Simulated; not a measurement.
Reactions of C₂H₆BNSe, SMILES `BCN=C[SeH]`.

Gas-phase electronic energies from the program, PBE0-D4/def2-TZVP geometries. CCSD(T)/CBS adds triple-zeta CCSD(T) − MP2 to the extrapolated MP2 energy (def2 sets, frozen cores). Double bonds are as drawn, so ΔE can hold a change between cis and trans. Elements past krypton have def2 core potentials. For Sb, Se outer-core shells are correlated without core-valence functions, which leaves a few kJ/mol of doubt a bond. Scalar relativity is left out up to krypton. Each species was taken in one conformer, which may not be the lowest.

Problem. Order these by ΔE at CCSD(T)/CBS, lowest first. (Estimate.)
A. `BC/N=C/[SeH]` + `CC(O)[SeH]` → `B[Se]C(C)O` + `C/N=C/[SeH]`
B. `BC/N=C/[SeH]` + `C1=NCO1` → `[SeH]C1=NCO1` + `BCN=C`
C. `BC/N=C/[SeH]` + `[CH3][SbH2]` → `[BH2][SbH][CH3]` + `C/N=C/[SeH]`
D. `BC/N=C/[SeH]` + `CB(N)N` → `BNB(C)N` + `C/N=C/[SeH]`
E. `BC/N=C/[SeH]` + `FCO[SiH3]` → `FCO[SiH2][SeH]` + `BCN=C`
F. `BC/N=C/[SeH]` + `C/N=C/O` → `BCO/C=N/C` + `N=C[SeH]`
G. `BC/N=C/[SeH]` → `CBNC=[Se]`

Solution. G (-241.0 kJ/mol), D (-132.4 kJ/mol), A (-112.7 kJ/mol), E (-102.2 kJ/mol), C (-8.8 kJ/mol), B (+5.7 kJ/mol), F (+27.7 kJ/mol).

Largest T1 diagnostic: 0.017, for `CBNC=[Se]`.

Wall-clock times of runs on species here (6 to 14 atoms): PBE0-D4/def2-TZVP relaxation (17 runs), 7 s to 4 min each; PBE0-D4/def2-TZVP vibrational analysis (10 runs), 37 s to 7.5 min each. They ran on 2 to 4 threads of various AMD EPYC, Arm Neoverse and Intel Xeon processors (where recorded). Some hosts were shared, and the program was a development build.
